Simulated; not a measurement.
Trial structure: GeF3(OH), start shape: square pyramidal with the centre at the apex.

```xyz
6

Ge     0.0000     0.4244     0.5452
F      1.6371     0.4244    -0.2182
F      0.0000     2.0615    -0.2182
F     -1.6371     0.4244    -0.2182
O      0.0000    -1.2959    -0.2570
H      0.0000    -2.0389     0.3665
```
Charge 0, spin multiplicity 1.

The numbers are results of B3LYP (VWN5)-D3(BJ)/def2-TZVP, restricted as run, not measurements.

After 15 energy evaluations the energy has fallen by 116.1 kcal/mol and the intended bonds are there, in a shape that is tetrahedral. The end point (Cs): first-order saddle, 76i cm⁻¹. The lowest imaginary mode moves mainly H6. The symmetry of the start probably held the run here.
Followed downhill from there, the structure relaxes by a further 0.10 kcal/mol and now the bonds are those of the previous point, in a shape that is tetrahedral (now against before: another conformation, F–Ge–O–H torsions 60/180° against 0/121°). The end point (Cs): minimum.

Final geometry:
```xyz
6

Ge     0.0508     0.3101    -0.1722
F      1.3590     0.6916    -1.1967
F      0.0528     1.4077     1.1444
F     -1.4086     0.5882    -1.0270
O      0.2299    -1.3445     0.3318
H     -0.4703    -1.6530     0.9198
```

Bonds are judged by distance (1.2 times the sum of covalent radii, 1.32 for bridging hydrogen, 1.5 where pieces are held stiffly; atoms across a flat four-ring of two O, N, S or halogen bridges, and doubly bridged s-block atoms, are not joined).
